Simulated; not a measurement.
Isolated molecules relaxed with PBE0-D4/def2-TZVP; ΔE leaves out vibrations. CBS: MP2 limit from def2 TZ/QZ plus the TZ coupled-cluster correction, frozen cores. This one scheme is used for every species. DFT in def2-TZVPP. B3LYP here is the variant with VWN-RPA as its local correlation; programs differ in this. For Ga outer-core shells are correlated without core-valence functions, which leaves a few kJ/mol of doubt a bond. Scalar relativity is left out up to krypton. One conformer a species, not always the lowest.

`C[N](C)[Ga]([F])[SH]` + H₂O → `C[N](C)[Ga]([OH])[F]` + H₂S  (formal hydrolysis of a Ga–S bond)

`C[N](C)[Ga]([F])[SH]`:

Cartesian coordinates in Å:
```
C -0.171 -0.045 -1.691
N 0.003 -0.190 -0.267
C 0.268 -1.538 0.163
Ga -0.105 1.204 0.867
F -0.436 2.770 0.144
S 0.137 1.119 3.035
H 0.727 -0.368 -2.238
H -1.013 -0.651 -2.054
H -0.367 0.996 -1.952
H 1.186 -1.933 -0.294
H 0.390 -1.589 1.247
H -0.553 -2.216 -0.111
H -0.066 2.443 3.150
```

H₂O:

Cartesian coordinates in Å:
```
O 0.040 0.183 0.341
H -0.770 0.041 -0.154
H 0.730 -0.224 -0.188
```

`C[N](C)[Ga]([OH])[F]`:

Cartesian coordinates in Å:
```
C 0.117 -1.644 -0.281
N 0.003 -0.259 0.100
C -0.147 -0.041 1.517
Ga 0.048 1.084 -1.088
O -0.088 2.794 -0.638
F 0.234 0.706 -2.792
H -0.771 -2.216 0.023
H 0.989 -2.118 0.190
H 0.224 -1.741 -1.362
H 0.713 -0.436 2.076
H -0.229 1.024 1.742
H -1.047 -0.537 1.905
H -0.046 3.383 -1.394
```

H₂S:

Cartesian coordinates in Å:
```
S 0.510 -0.011 0.352
H 0.280 -0.193 -0.957
H -0.789 0.205 0.605
```

```csv
level,ΔE (kJ/mol),difference from CCSD(T)/CBS
PBE-D4,40.8,2.9
r2SCAN-D4,36.9,-1.0
B3LYP-D4,35.3,-2.6
PBE,37.7,-0.2
r2SCAN,36.1,-1.8
PBE0,39.7,1.8
B3LYP,30.1,-7.8
CCSD/def2-TZVPP,30.2,-7.7
MP2/CBS(def2),39.9,2.0
CCSD/CBS(def2),36.2,-1.7
CCSD(T)/CBS,37.9,0
```

Largest T1 diagnostic among the species: 0.013.

In def2-TZVPP, CCSD(T) changes the Hartree–Fock value by +4.9 kJ/mol (the triples alone add +1.7 kJ/mol) and MP2 changes it by +6.9 kJ/mol. The D4 term adds +5.2 kJ/mol with B3LYP and +2.9 kJ/mol with PBE0; it sums over pairs of atoms, weighted by their polarisabilities, and B3LYP, whose exchange is more repulsive, gets the larger term.

CCSD(T)/CBS has its own doubt, a few kJ/mol and more with outer-core shells, so smaller differences from it don't rank the levels.

Wall times of runs on species here (3 to 13 atoms): PBE0-D4/def2-TZVPP single point (4 runs), 0.2 to 7.5 s each on 2 threads, plus one NVIDIA H100 GPU for 2 of the runs; B3LYP-D4/def2-TZVPP single point (4 runs), 0.25 to 8.5 s each on 2 threads, plus one NVIDIA H100 GPU for 2 of the runs; PBE0-D4/def2-TZVP vibrational analysis (2 runs), 0.8 to 2.9 s each on 2 threads; PBE0-D4/def2-TZVP relaxation (4 runs), 0.6 to 36 s each on 2 threads, plus one NVIDIA H100 GPU for 2 of the runs. The processor was AMD EPYC 7R13 (where recorded). Some hosts and some GPUs were shared, and the program was a development build.
